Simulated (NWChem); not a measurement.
# AlH4OF; SMILES of its parts O.[F][AlH2]

```xyz
7

Al     0.6919    -0.2164     0.0369
H      1.4507    -0.3227     1.4251
H      1.4313     0.0449    -1.3524
F     -0.7703    -1.0812    -0.0669
O     -0.4366     1.4502     0.1347
H     -1.3158     1.0369     0.0806
H     -0.3616     2.0484    -0.6210
```
Atoms are numbered in this order, from 1.

Program: NWChem. All runs use the structure optimised with PBE0/def2-SVP. Vzz is the largest principal value of the second derivative of the potential at the nucleus (NWChem prints the opposite sign); η is the asymmetry. Non-relativistic.

Problem. Estimate the computed values for PBE/def2-TZVP. Quantities: Vzz Al1 (a.u.); η Al1; Vzz O5 (a.u.); η O5.

Solution. 
- Vzz Al1 (a.u.): 0.889
- η Al1: 0.55
- Vzz O5 (a.u.): -1.534
- η O5: 0.71
